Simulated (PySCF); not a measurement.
Input for PySCF (trimethylammonium cation with one C–H bond, C2–H5, stretched to twice its length, and held closed-shell by RHF; no spin-broken solution was tried):
```python
from pyscf import gto, scf

mol = gto.Mole()
mol.atom = '''
    N    -0.00145735   -0.00078979    0.34907080
    C    -0.00683148    1.40360564   -0.09889597
    C     1.21940542   -0.69518278   -0.09852509
    C    -1.21129590   -0.70773025   -0.10870151
    H     0.00189062    1.47909548   -2.27529923
    H     0.87339726    1.92496286    0.27271406
    H    -0.89547623    1.91583180    0.26530846
    H     1.25459564   -0.71020410   -1.18671739
    H     1.22922597   -1.72074149    0.26595109
    H     2.10574056   -0.18427709    0.27308679
    H    -1.23721663   -0.72306702   -1.19714967
    H    -2.10593863   -0.20601809    0.25545409
    H    -1.21357974   -1.73335144    0.25572399
    H    -0.00574458   -0.00311317    1.37596602
'''
mol.basis = '6-31g*'
mol.charge = 1
mol.verbose = 4
mol.build()

mf = scf.RHF(mol)
mf.kernel()
```

Q: Predict the HOMO-LUMO gap from HF/6-31G* (PySCF).

A: 11.21 eV

Q: What is the computed Mulliken (on the basis functions themselves) charges in atom order (HF/6-31G*)?

A: N1 -0.64, C2 -0.25, C3 -0.37, C4 -0.37, H5 0.09, H6 0.26, H7 0.26, H8 0.26, H9 0.25, H10 0.25, H11 0.26, H12 0.25, H13 0.25, H14 0.47

Q: What nuclear repulsion energy does HF/6-31G* give?

A: 145.0754 Eh

Q: What number of basis functions does HF/6-31G* give?

A: 76
